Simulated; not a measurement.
All-electron atom: W3+ in [Xe] 4f14 5d3 (the NIST ground configuration).

Method: Dirac Kohn-Sham, BLYP, spin-unpolarised, spherical densities, point nucleus; open shells fill j = l - 1/2 first; computed with a radial shooting solver on a logarithmic mesh with Libxc functionals.

Energy parts (eV):
total: -439873.79
kinetic: 495740.75
electron-nucleus: -1096838.41
Hartree: 170074.70
exchange-correlation: -8850.82

Orbitals (lengths in bohr, moments of r in powers of bohr):
[
 {"orbital": "1s1/2", "occ.": "2", "eigenvalue (eV)": "-69435.70", "<r^4>": "5.814e-07"},
 {"orbital": "2s1/2", "occ.": "2", "eigenvalue (eV)": "-11999.81", "<r^4>": "0.00008701"},
 {"orbital": "2p1/2", "occ.": "2", "eigenvalue (eV)": "-11475.75", "<r^4>": "0.00005243"},
 {"orbital": "2p3/2", "occ.": "4", "eigenvalue (eV)": "-10122.44", "<r^4>": "0.00007640"},
 {"orbital": "3s1/2", "occ.": "2", "eigenvalue (eV)": "-2785.155", "<r^4>": "0.003217"},
 {"orbital": "3p1/2", "occ.": "2", "eigenvalue (eV)": "-2551.963", "<r^4>": "0.002840"},
 {"orbital": "3p3/2", "occ.": "4", "eigenvalue (eV)": "-2259.342", "<r^4>": "0.003753"},
 {"orbital": "3d3/2", "occ.": "4", "eigenvalue (eV)": "-1867.018", "<r^4>": "0.002549"},
 {"orbital": "3d5/2", "occ.": "6", "eigenvalue (eV)": "-1803.386", "<r^4>": "0.002775"},
 {"orbital": "4s1/2", "occ.": "2", "eigenvalue (eV)": "-596.9434", "<r^4>": "0.07571"},
 {"orbital": "4p1/2", "occ.": "2", "eigenvalue (eV)": "-500.2844", "<r^4>": "0.08279"},
 {"orbital": "4p3/2", "occ.": "4", "eigenvalue (eV)": "-432.4271", "<r^4>": "0.1096"},
 {"orbital": "4d3/2", "occ.": "4", "eigenvalue (eV)": "-273.7772", "<r^4>": "0.1412"},
 {"orbital": "4d5/2", "occ.": "6", "eigenvalue (eV)": "-261.2778", "<r^4>": "0.1543"},
 {"orbital": "4f5/2", "occ.": "6", "eigenvalue (eV)": "-62.7972", "<r^4>": "0.4846"},
 {"orbital": "4f7/2", "occ.": "8", "eigenvalue (eV)": "-60.5563", "<r^4>": "0.5210"},
 {"orbital": "5s1/2", "occ.": "2", "eigenvalue (eV)": "-107.2644", "<r^4>": "2.380"},
 {"orbital": "5p1/2", "occ.": "2", "eigenvalue (eV)": "-78.5157", "<r^4>": "3.637"},
 {"orbital": "5p3/2", "occ.": "4", "eigenvalue (eV)": "-68.5196", "<r^4>": "5.043"},
 {"orbital": "5d3/2", "occ.": "3", "eigenvalue (eV)": "-31.3863", "<r^4>": "21.11"},
 {"orbital": "5d5/2", "occ.": "0", "eigenvalue (eV)": "-30.4452", "<r^4>": "23.38"},
 {"orbital": "6s1/2", "occ.": "0", "eigenvalue (eV)": "-28.4104", "<r^4>": "83.46"},
 {"orbital": "6p1/2", "occ.": "0", "eigenvalue (eV)": "-22.0153", "<r^4>": "149.6"},
 {"orbital": "6p3/2", "occ.": "0", "eigenvalue (eV)": "-20.5618", "<r^4>": "188.9"}
]

The highest occupied level is 5d3/2 at -31.386 eV. For comparison, the ionisation energy in NIST's Atomic Spectra Database is 38.2 eV (semi-empirical). In exact Kohn-Sham theory the highest level is minus the ionisation energy, but local and semilocal functionals leave it too shallow, through self-interaction and a potential that decays too fast; potentials with the right tail come closer. Summed over all electrons, <r^2> = 35.86 bohr^2, which gives a Langevin (diamagnetic) susceptibility term of -28.4 x 10^-6 cm^3/mol.

Beside tabulated values, note that spin-unpolarised runs miss the spin-polarisation part of the exchange energy of open shells.

Timing: the run behind this needed 0.28 s (wall time) on one thread (processor not recorded).
